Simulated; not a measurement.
Frontier orbitals of C$_{2}$H$_{7}$BFSb, SMILES `CB[CH](F)[SbH2]`.

The species carries charge 0 and has multiplicity 1. Correlated methods include outer-core shells of Sb, which these sets cover unevenly. Sb: def2 effective core potential. The structure was optimised at the PBE0-D4/def2-TZVP level. It is one conformer, not always the lowest. Basis def2-TZVPP.

Orbital energies of one run (eV). Highest occupied ones, from the top: -8.23, -9.34, -10.67, -10.87, -11.18, -12.64, -12.83, -13.80, -14.69, -15.90, -16.51, -17.69, -21.26, -22.50. Empty: -0.26, 0.17, 0.71, 1.60, 2.34, 2.42.

Question: Which functional gave them?
A. HSE06 (plane-wave form)
B. BHLYP
C. B3LYP
D. PBE0

Answer: B. HOMO energies: BHLYP -8.23, PBE0 -7.31, HSE06 -6.92, B3LYP -7.12 eV.

B3LYP here is the variant with VWN-RPA as its local correlation; programs differ in this.

Wall-clock times of runs on this molecule (12 atoms): PBE0-D4/def2-TZVPP single point, 3.1 s; PBE0-D4/def2-TZVP relaxation, 60 s; PBE0-D4/def2-TZVP vibrational analysis, 3 min. They ran on 4 threads (processor not recorded). The program was a development build.
